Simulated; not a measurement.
The numbers below are computed, except where a source is named.
Valence configurations of Bh2+ (all share [Rn]). Code: a radial shooting solver on a logarithmic mesh with Libxc functionals. Model: Dirac Kohn-Sham, PBE, spin-unpolarised, spherical densities, finite nucleus; open shells are shared between the two j in proportion to 2j + 1; Fermi nuclear charge, rms radius 5.97 fm (estimated from 0.836 A^(1/3) + 0.57 fm). Energies are relative to 5f14 6d4 7s1; eigenvalues in eV.

\begin{tabular}{lrrrrrr}
valence & E (eV) & e(5f5/2) & e(5f7/2) & e(6d3/2) & e(6d5/2) & e(7p1/2) \\ \hline
5f14 6d4 7s1 & 0.000 & -56.665 & -52.576 & -22.801 & -20.805 & - \\
5f13 6d4 7s2 & 34.842 & -64.877 & -60.653 & -25.718 & -23.421 & - \\
5f13 6d5 7s1 & 35.020 & -62.747 & -58.528 & -24.331 & -22.127 & - \\
5f14 6d3 7s1 7p1 & 8.222 & -60.514 & -56.417 & -25.593 & -23.447 & -17.852 \\
5f14 6d3 7s2 & -0.961 & -58.703 & -54.609 & -24.120 & -22.034 & - \\
5f14 6d4 7p1 & 8.852 & -58.459 & -54.368 & -24.272 & -22.216 & -17.214 \\
5f14 6d5 & 1.371 & -54.725 & -50.640 & -21.536 & -19.627 & - \\
5f13.5 6d4 7s1.5 & 16.593 & -60.734 & -56.577 & -24.243 & -22.097 & - \\
5f13 6d4 7s1 7p1 & 44.382 & -66.682 & -62.456 & -27.215 & -24.861 & -18.285 \\
5f12 6d4 7s1 7p2 & 97.172 & -76.932 & -72.568 & -31.723 & -29.010 & -20.261 \\
\end{tabular}

NIST lists [Rn] 5f14 6d4 7s1 as the ground configuration; this level of theory puts 5f14 6d3 7s2 lower, by 0.961 eV. The energies are those of spherical spin-averaged densities, not of single terms.

Cost: 10 timed runs behind this took 0.29 to 0.34 s of wall time each (median 0.31 s), on one thread (processor not recorded).
